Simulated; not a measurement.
## Group exchange: C2H10GaN + AuOH → CH8GaN + CH3AuO

Species: C2H10GaN `C[NH+](C)[GaH3-]`, singlet; AuOH `[OH][Au]`, singlet; CH8GaN `C[NH2+][GaH3-]`, singlet; CH3AuO `C[O][Au]`, singlet. The partners trade CH3 for H: N–CH3 and O–H bonds give way to N–H and O–CH3.

Shapes, held fixed at every level: PBE0-D4/def2-TZVP. Programs: an electronic-structure code. The zero-point and thermal change to 298 K, harmonic and unscaled (PBE0-D4/def2-TZVP), is +0.8 kJ/mol.

| level | kind | ΔH(298 K) (kJ/mol) | less CCSD(T)/def2-TZVPP |
| --- | --- | --- | --- |
| HF/def2-TZVPP | Hartree–Fock | +28.9 | -8.1 |
| SPW92/def2-TZVPP | LDA | +32.1 | -4.9 |
| r2SCAN0-D4/def2-TZVPP | global hybrid | +33.7 | -3.3 |
| B2PLYP/def2-TZVPP | double hybrid | +30.4 | -6.6 |
| MP2/def2-TZVPP | perturbation theory | +44.0 | +7.0 |
| CCSD(T)/def2-SVP | coupled cluster or CI | +28.6 | -8.4 |
| CCSD/def2-TZVPP | coupled cluster or CI | +37.5 | +0.5 |
| CCSD(T)/def2-TZVPP | coupled cluster or CI | +37.0 | 0.0 |

The highest level, CCSD(T)/def2-TZVPP, gives ΔH(298 K) = +37.0 kJ/mol; the levels span +28.6 to +44.0. The column of differences is taken from that level and isn't an error. No measured value is set beside it here. T1 is large for AuOH, CH3AuO, so single-reference values are less sure there. For atoms past krypton def2 sets carry core potentials with scalar relativity. Relativity is left out for Ga unless named. Correlated rows may include outer-core shells of Au, Ga, which these sets cover unevenly.

Time and hardware: 24 timed runs behind this (inputs of 3 to 14 atoms) needed 0.76 s to 5.8 min of wall time each (median 7 s), on 2 to 4 threads (processor not recorded). Of these: CCSD(T)/def2-SVP single point (4 runs), 1.7 to 14 s each; PBE0-D4/def2-TZVP vibrational analysis (4 runs), 13 s to 5.8 min each. The times give a sense of scale, and aren't a controlled comparison. The program was a development build.
